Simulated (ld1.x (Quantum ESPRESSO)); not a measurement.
## Am: TM pseudisation with PBE, scalar-relativistic reference atom.

* Element: americium (Am)
* Generator: ld1.x (Quantum ESPRESSO) 7.5
* Type: norm-conserving Troullier–Martins (Kleinman–Bylander form)
* Functional: PBE
* Relativity: scalar-relativistic
* Frozen core: [Xe] 4f14 5d10 5f7
* Valence charge: 10
* Reference configuration: 6s2 6p6 6d0 7s1 7p0 (charge +1)
* Partial waves: 6s (bound): rc 2.20 bohr; 6p (bound): rc 1.85 bohr; 6d (bound, empty): rc 3.00 bohr
* Local potential: the d channel
* Core correction: a·sin(br)/r model core inside 1.05 bohr

Occupied shells without a wave of their own: 7s. They enter only through the test configuration that unscreens the potential, and ld1.x also counts them in the model core charge.

Poles of the logarithmic derivatives, all-electron (AE) and pseudo (PS). s: poles at -4.2, 1.2 (AE) and -4.2, 0.3, 4.4 (PS) Ry. p: poles at -2.0, 2.8 (AE) and -2.0, 2.4 (PS) Ry. d: poles at 0.2 (AE) and 0.2, 4.7 (PS) Ry. Test radius 3.25 bohr.

- Cutoffs needed: 45 Ry and 70 Ry (the cutoffs (Ry, on a coarse ladder) from which the occupation-weighted sum of valence levels, in a spherical-Bessel basis at the reference potential, stays within 10 and 1 mRy of its value at 400 Ry)
- Ghost test: no extra level below or beside the all-electron valence levels (s, p, d, f tested) (spherical-Bessel basis up to 400 Ry, 20 bohr box)
- Largest excitation error: -1904 meV (all-electron minus pseudo) for 6s2 6p6 6d0 7s0 7p0, out of 7 test configurations

The potential misses its own reference levels by up to 1.3 eV, so it is not fit for use. ld1.x takes every shell without a wave as core, so the model core holds the 7s electrons as well and exchange and correlation see them twice. This cancels in the reference configuration, but the file is broken for other ones, and its errors say nothing about a proper core correction.

Timing: the calculation behind this needed 2.1 s of wall time on one thread (processor not recorded).
